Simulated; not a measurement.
Q: Spin polarisation of the 5f7 shell in Am2+. Start: [Rn] 5f(up 3.5, down 3.5); electrons of 5f are moved from spin down to spin up, other shells keep equal spins. Calculated with a radial shooting solver on a logarithmic mesh with Libxc functionals: scalar-relativistic Kohn-Sham, LDA (Slater exchange, Perdew-Wang correlation), spin-polarised, spherical densities, finite nucleus; Fermi nuclear charge, rms radius of each element as measured or else 0.836 A^(1/3) + 0.57 fm. Estimate the energy gained and the exchange splitting at a moment of 7 Bohr magnetons.

A: At moment 7 the spin-polarisation energy is -6.071 eV and the 5f exchange splitting 3.470 eV, that is 0.496 eV per Bohr magneton; E = -I m^2/4 would give I = 0.496 eV.

Run times: of two timed runs behind this, the shorter took 0.43 s of wall time and the longer 0.47 s, on one thread (processor not recorded).
